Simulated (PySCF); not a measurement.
Nuclear quadrupole coupling in `OCc1ncc(F)o1`

Species: C4H4FNO2.
Z-matrix (Å and degrees, GFN2-xTB geometry), rows numbered from 1:
```
O 
C   1  1.3968
C   2  1.4904  1  111.97
N   3  1.2944  2  125.56  1    23.83
C   4  1.3687  3  105.97  2   178.94
C   5  1.3544  4  106.98  3    -0.19
F   6  1.3197  5  132.65  4  -179.83
O   6  1.3473  5  109.85  4     0.08
H   1  0.9659  2  108.43  3   -35.99
H   2  1.1048  1  110.74  3   121.15
H   2  1.0943  1  107.81  3  -120.97
H   5  1.0681  4  122.34  3   179.83
```

Field gradients from the PBE0/pcSseg-1 density (PySCF, non-relativistic), principal values in atomic units, ordered |Vxx| ≤ |Vyy| ≤ |Vzz|:

```csv
atom,Vxx,Vyy,Vzz
O1,0.1021,1.9501,-2.0522
N4,0.4289,0.4820,-0.9110
O8,-0.6084,-0.8081,1.4165
```

Task: Find the asymmetry η = (Vxx − Vyy)/Vzz and the couplings χ = eQV/h (234.96 MHz × Q in barn × V in au), with Q(17O) = −0.0256 b, Q(14N) = 0.02044 b.

Result: 
| atom | environment | nucleus | η | χzz (MHz) | χxx (MHz) | χyy (MHz) |
| --- | --- | --- | --- | --- | --- | --- |
| O1 | alcohol oxygen | 17O | 0.90 | 12.34 | -0.61 | -11.73 |
| N4 | pyridine-type nitrogen | 14N | 0.06 | -4.375 | 2.060 | 2.315 |
| O8 | furan-type oxygen | 17O | 0.14 | -8.52 | 3.66 | 4.86 |

At O1 η is above 0.9: Vyy and Vzz are nearly equal in size and opposite in sign, so a small change could swap them and flip the sign of χzz. The tensor is traceless: Vxx + Vyy + Vzz = 0.

Task: What is Vzz at O8 in SI units (1 au = 9.71736 × 10²¹ V/m²)?

Result: 1.4165 au = 13.765 × 10²¹ V/m².

Task: What couplings would deuterons (Q(2H) = 0.00286 b) have in place of the hydrogens, at this geometry?

Result: 
| atom | bonded to | bond length (Å) | Vzz (au) | η | χzz (kHz) |
| --- | --- | --- | --- | --- | --- |
| H9 | O1 | 0.966 | 0.4457 | 0.17 | 300 |
| H10 | C2 | 1.105 | 0.2729 | 0.05 | 183 |
| H11 | C2 | 1.094 | 0.2888 | 0.06 | 194 |
| H12 | C5 | 1.068 | 0.3502 | 0.09 | 235 |

One conformer (not necessarily the lowest) at the GFN2-xTB geometry, without solvent, vibrations or thermal averaging. GFN2-xTB bond lengths can be off by several hundredths of an ångström, more for odd bonds, and the gradients follow them. A larger basis could move these couplings by a tenth or more.

Time and hardware: the PBE0/pcSseg-1 NMR shielding run behind this (12 atoms in its input) needed 40 s of wall time on one thread of Intel Xeon at 2.7 GHz, with a peak memory of 0.72 GiB. The host was shared with other jobs, which can slow a run.
